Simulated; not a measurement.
Initial-state core-level shifts of neutral americium when its valence configuration changes from [Rn] 5f7 7s2. Calculated with a radial shooting solver on a logarithmic mesh with Libxc functionals: scalar-relativistic Kohn-Sham, r2SCAN, spin-polarised, spherical densities, finite nucleus; open shells are filled with parallel spins first (spin-orbit coupling, left out, can overturn this in heavy ions); meta-GGA in the generalised Kohn-Sham scheme; Fermi nuclear charge, rms radius 5.9048 fm. Shifts are changes of the shell-averaged eigenvalues in eV (positive: less bound); the change of the density at the nucleus, which sets a Mossbauer isomer shift, is in e/bohr^3, on a base of 8.749e+06.

valence           2p       3s       4d       4f  density at nucleus
5f6 7s2 7p1   -7.708   -7.987   -7.951   -7.976              +216.9
5f6 6d1 7s2   -5.023   -5.337   -5.297   -5.326              +162.2
5f5 6d2 7s2  -10.261  -10.953  -10.842  -10.907              +331.7
5f7 7s1 7p1   -1.254   -1.254   -1.255   -1.255              -138.4
5f5 7s2 7p2  -16.075  -16.704  -16.585  -16.643              +468.7
5f5 7s1 7p3  -16.973  -17.609  -17.491  -17.549              +211.0
5f7 7p2       -2.679   -2.665   -2.668   -2.667              -313.1
5f6 7s1 7p2   -8.735   -9.018   -8.982   -9.007               +21.9

Timing: 9 timed runs behind this took 0.28 to 1.7 s of wall time each (median 0.29 s), on one thread (processor not recorded).
